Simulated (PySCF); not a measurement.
C6H7OS (doublet state).
Cartesian coordinates in Å at the GFN2-xTB level; atoms count from 1:
```xyz
15
C6H7OS angstrom
O      1.5212    1.2754   -1.8560
S      1.2305    1.4143   -0.4255
C      1.6654   -0.1968    0.3013
C      0.7765   -1.1014    0.6774
C     -0.6918   -0.8347    0.5173
C     -0.9842    0.5427    1.0440
C     -0.7406    1.1211   -0.2357
C     -0.9554   -0.2367   -0.8905
H      2.7307   -0.3515    0.3639
H      1.0854   -2.0458    1.1064
H     -1.3049   -1.6726    0.8461
H     -0.9427    0.9358    2.0409
H     -1.1533    2.0553   -0.6011
H     -0.2625   -0.5101   -1.6850
H     -1.9788   -0.3870   -1.2253
```

The hyperfine couplings belong to this conformer and change with its torsions.

As a line formula: `O=[S@@]1C=C[C@H]2[CH][C@@H]1C2` [radical].

Method used: PySCF, UKS B3LYP, pcH-1 on C H O S, non-relativistic, mean-field spin-orbit, GIAO. Geometry: GFN2-xTB; no solvent, vibrations or thermal averaging. Couplings are sensitive to structure, and on GFN2-xTB geometries they can be far from those on DFT ones. The SCF solution wasn't tested for stability.

Task: Match the computed a_iso(13C) values +102.4, -45.4, +38.5, -21.2, +10.4, -5.6 MHz with the sites C3; C4; C5; C6; C7; C8.

Result: 
| site | a_iso (MHz) | ρ(0) (bohr⁻³) | position | distance from C6 (Å) | spin population | largest \|T\| (MHz) |
| --- | --- | --- | --- | --- | --- | --- |
| C3 | -5.6 | -0.0050 | 3 bonds from C6 | 2.85 | 0.00 | 1.3 |
| C4 | +38.5 | +0.0343 | 2 bonds from C6 | 2.44 | +0.05 | 11.8 |
| C5 | -21.2 | -0.0189 | 1 bond from C6 | 1.50 | -0.06 | 2.5 |
| C6 | +102.4 | +0.0912 | largest spin population | 0.00 | +0.85 | 135.7 |
| C7 | -45.4 | -0.0404 | 1 bond from C6 | 1.43 | -0.12 | 11.4 |
| C8 | +10.4 | +0.0092 | 2 bonds from C6 | 2.09 | +0.01 | 2.8 |

ρ(0) is the spin density at the nucleus and T the dipolar tensor; a_iso includes a spin–orbit part. Largest spin populations (Mulliken): C6 (+0.85), S2 (+0.15), C7 (-0.12) and O1 (+0.12). The positive populations add up to 1.22 and the negative ones to -0.22, together 2S = 1. The angles at C6 add up to 355.0°, so it is nearly planar; its axial dipolar tensor and the negative coupling of its proton fit spin in a p orbital normal to that plane.

The run took 71 s of wall time (grids of density and orbitals included) on one thread, AMD EPYC 7B13 (x86_64), on a shared host, and the process peaked at 1.0 GiB of memory.
